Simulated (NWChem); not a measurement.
System: GaNH₃Cl₃; SMILES of its parts N.[Cl][Ga]([Cl])[Cl]

The following NWChem deck was run.

```
start job
memory heap 200 mb stack 900 mb global 1100 mb
geometry units angstroms
  Ga    -0.002605     0.035627     0.039033
  Cl     2.058236     0.404612     0.221061
  Cl    -0.924604    -1.191044     1.474936
  Cl    -1.183655     1.457569    -0.960920
  N      0.111915    -1.500432    -1.644318
  H     -0.823828    -1.799963    -1.911936
  H      0.640934    -2.316383    -1.340757
  H      0.571522    -1.097729    -2.458132
end
basis spherical
  * library def2-svp
end
dft
  xc pbe0
  iterations 150
end
driver
  maxiter 120
end
task dft optimize
task dft freq
```

Output (shortened):

```
             Northwest Computational Chemistry Package (NWChem) 7.3.0
             --------------------------------------------------------

 C3  symmetry detected

                             Geometry "geometry" -> ""
                             -------------------------

 Output coordinates in angstroms (scale by  1.889725989 to convert to a.u.)

  No.       Tag          Charge          X              Y              Z
 ---- ---------------- ---------- -------------- -------------- --------------
    1 Ga                  31.0000    -0.00000000     0.00000000     0.10466788
    2 Cl                  17.0000    -0.18931328    -2.07429791     0.38396524
    3 Cl                  17.0000    -1.70173804     1.20109907     0.38396524
    4 Cl                  17.0000     1.89105133     0.87319884     0.38396524
    5 N                    7.0000     0.00000000     0.00000000    -2.17705552
    6 H                    1.0000     0.11528637     0.94843561    -2.52918094
    7 H                    1.0000    -0.87901251    -0.37437688    -2.52918094
    8 H                    1.0000     0.76372615    -0.57405873    -2.52918094

 Effective nuclear repulsion energy (a.u.)     684.4221040296

      Symmetry information
      --------------------

 Group name             C3
 Group number              5
 Group order               3
 No. of unique centers     4

                                Z-matrix (autoz)
                                --------

 Units are Angstrom for bonds and degrees for angles

      Type          Name      I     J     K     L     M      Value
      ----------- --------  ----- ----- ----- ----- ----- ----------
    1 Stretch                  1     2                       2.10156
    2 Stretch                  1     3                       2.10156
    3 Stretch                  1     4                       2.10156
    4 Stretch                  1     5                       2.28172
    5 Stretch                  5     6                       1.01824
    6 Stretch                  5     7                       1.01824
    7 Stretch                  5     8                       1.01824
    8 Bend                     1     5     6               110.23171
    9 Bend                     1     5     7               110.23171
   10 Bend                     1     5     8               110.23171
   11 Bend                     2     1     3               118.26215
   12 Bend                     2     1     4               118.26215
   13 Bend                     2     1     5                97.63720
   14 Bend                     3     1     4               118.26215
   15 Bend                     3     1     5                97.63720
   16 Bend                     4     1     5                97.63720
   17 Bend                     6     5     7               108.70014
   18 Bend                     6     5     8               108.70014
   19 Bend                     7     5     8               108.70014
   20 Torsion                  2     1     5     6        -178.28418
   21 Torsion                  2     1     5     7          61.71582
   22 Torsion                  2     1     5     8         -58.28418
   23 Torsion                  3     1     5     6          61.71582
   24 Torsion                  3     1     5     7         -58.28418
   25 Torsion                  3     1     5     8        -178.28418
   26 Torsion                  4     1     5     6         -58.28418
   27 Torsion                  4     1     5     7        -178.28418
   28 Torsion                  4     1     5     8          61.71582

                           NWChem Geometry Optimization
                           ----------------------------

[...]

      ----------------------
      Optimization converged
      ----------------------

  Step       Energy      Delta E   Gmax     Grms     Xrms     Xmax
  ---- ---------------- -------- -------- -------- -------- --------
@   20   -3360.74058117 -6.6D-08  0.00001  0.00000  0.00063  0.00162
                                     ok       ok       ok       ok

                                Z-matrix (autoz)
                                --------

 Units are Angstrom for bonds and degrees for angles

      Type          Name      I     J     K     L     M      Value     Gradient
      ----------- --------  ----- ----- ----- ----- ----- ---------- ----------
    1 Stretch                  1     2                       2.16376    0.00000
    2 Stretch                  1     3                       2.16376    0.00000
    3 Stretch                  1     4                       2.16376    0.00000
    4 Stretch                  1     5                       2.07007    0.00000
    5 Stretch                  5     6                       1.02180    0.00001
    6 Stretch                  5     7                       1.02180    0.00001
    7 Stretch                  5     8                       1.02180    0.00001
    8 Bend                     1     5     6               110.14763   -0.00000
    9 Bend                     1     5     7               110.14763   -0.00000
   10 Bend                     1     5     8               110.14763   -0.00000
   11 Bend                     2     1     3               116.87062    0.00000
   12 Bend                     2     1     4               116.87062    0.00000
   13 Bend                     2     1     5               100.30730   -0.00000
   14 Bend                     3     1     4               116.87062    0.00000
   15 Bend                     3     1     5               100.30730   -0.00000
   16 Bend                     4     1     5               100.30730   -0.00000
   17 Bend                     6     5     7               108.78642    0.00000
   18 Bend                     6     5     8               108.78642    0.00000
   19 Bend                     7     5     8               108.78642    0.00000
   20 Torsion                  2     1     5     6        -120.00374   -0.00000
   21 Torsion                  2     1     5     7         119.99626   -0.00000
   22 Torsion                  2     1     5     8          -0.00374   -0.00000
   23 Torsion                  3     1     5     6         119.99626   -0.00000
   24 Torsion                  3     1     5     7          -0.00374   -0.00000
   25 Torsion                  3     1     5     8        -120.00374   -0.00000
   26 Torsion                  4     1     5     6          -0.00374   -0.00000
   27 Torsion                  4     1     5     7        -120.00374   -0.00000
   28 Torsion                  4     1     5     8         119.99626   -0.00000

[...]

 Rotational Constants
 --------------------
 A=   0.050703 cm-1  (  0.072949 K)
 B=   0.050703 cm-1  (  0.072949 K)
 C=   0.035251 cm-1  (  0.050718 K)

 Temperature                      =   298.15K
 frequency scaling parameter      =   1.0000

 Zero-Point correction to Energy  =   26.965 kcal/mol  (  0.042971 au)
 Thermal correction to Energy     =   32.248 kcal/mol  (  0.051390 au)
 Thermal correction to Enthalpy   =   32.840 kcal/mol  (  0.052334 au)

 Total Entropy                    =   91.180 cal/mol-K
   - Translational                =   41.626 cal/mol-K (mol. weight = 190.8588)
   - Rotational                   =   27.071 cal/mol-K (symmetry #  =        3)
   - Vibrational                  =   22.482 cal/mol-K

 Cv (constant volume heat capacity) =   25.412 cal/mol-K
   - Translational                  =    2.979 cal/mol-K
   - Rotational                     =    2.979 cal/mol-K
   - Vibrational                    =   19.454 cal/mol-K

[normal modes left out]

 ----------------------------------------------------------------------------
 Normal Eigenvalue ||           Projected Infra Red Intensities
  Mode   [cm**-1]  || [atomic units] [(debye/angs)**2] [(KM/mol)] [arbitrary]
 ------ ---------- || -------------- ----------------- ---------- -----------
    1       -0.000 ||    0.000065           0.001         0.063       0.020
    2       -0.000 ||    0.003586           0.083         3.496       1.086
    3       -0.000 ||    0.003706           0.085         3.613       1.122
    4        0.000 ||    0.000068           0.002         0.066       0.021
    5        0.000 ||    0.000035           0.001         0.034       0.011
    6        0.000 ||    0.003146           0.073         3.067       0.952
    7      112.528 ||    0.008434           0.195         8.221       2.553
    8      112.532 ||    0.008434           0.195         8.222       2.553
    9      124.720 ||    0.000000           0.000         0.000       0.000
   10      129.906 ||    0.000514           0.012         0.501       0.156
   11      129.911 ||    0.000513           0.012         0.501       0.155
   12      154.056 ||    0.028687           0.662        27.965       8.684
   13      366.619 ||    0.009961           0.230         9.711       3.016
   14      402.733 ||    0.007336           0.169         7.151       2.221
   15      435.374 ||    0.068124           1.572        66.410      20.623
   16      435.375 ||    0.068123           1.572        66.410      20.623
   17      659.263 ||    0.059017           1.362        57.532      17.866
   18      659.269 ||    0.059015           1.362        57.531      17.866
   19     1206.937 ||    0.233509           5.387       227.636      70.691
   20     1612.123 ||    0.025672           0.592        25.026       7.772
   21     1612.124 ||    0.025672           0.592        25.027       7.772
   22     3481.091 ||    0.031472           0.726        30.681       9.528
   23     3618.222 ||    0.073846           1.704        71.989      22.356
   24     3618.223 ||    0.073845           1.704        71.988      22.355
 ----------------------------------------------------------------------------
```

Level: PBE0/def2-SVP.
